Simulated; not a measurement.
`SS[SiH2]Cl`. Total charge 0; spin multiplicity 1.

| atom | x (Å) | y (Å) | z (Å) |
| --- | --- | --- | --- |
| S1 | 1.448 | 1.202 | -1.127 |
| S2 | 1.368 | 0.233 | 0.694 |
| Si3 | -0.716 | -0.202 | 0.685 |
| Cl4 | -1.191 | -1.568 | -0.770 |
| H5 | 1.608 | 0.113 | -1.902 |
| H6 | -1.022 | -0.802 | 2.005 |
| H7 | -1.495 | 1.023 | 0.415 |

Task: List the harmonic frequencies (cm⁻¹, unscaled) at PBE0-D4/def2-TZVP. (An estimate is asked.)

Result: the program gave: 67, 134, 196, 274, 479, 527, 554, 579, 712, 840, 893, 920, 2243, 2272, 2678.

Task: Is this a minimum?

Result: Yes, all 15 modes are real.

Task: Give the ideal-gas thermochemistry at 298.15 K and 1 bar (rigid rotor, harmonic oscillator; point group C1, symmetry number 1).

Result: Zero-point energy 80.0 kJ/mol; H(298) − E = 99.3 kJ/mol; entropy 345.2 J/(mol·K), of which translation 169.6, rotation 117.3, vibration 58.3; G(298) − E = -3.7 kJ/mol. Modes under 100 cm⁻¹ are hindered rotations or soft bends, so the harmonic entropy is rough.

Task: And at 400, 500, 600, 800 and 1000 K?

Result: 
| T (K) | H − E (kJ/mol) | S (J/mol/K) | G − E (kJ/mol) |
| --- | --- | --- | --- |
| 400 | 109.5 | 374.8 | -40.4 |
| 500 | 120.7 | 399.6 | -79.1 |
| 600 | 132.5 | 421.2 | -120.2 |
| 800 | 157.9 | 457.6 | -208.2 |
| 1000 | 184.8 | 487.5 | -302.8 |

Wall times of runs on this molecule (7 atoms): PBE0-D4/def2-TZVP relaxation, 18 s; PBE0-D4/def2-TZVP vibrational analysis, 69 s. They ran on 2 threads of Intel Xeon 6975P-C. The hosts were shared, so the times are rough. The program was a development build.
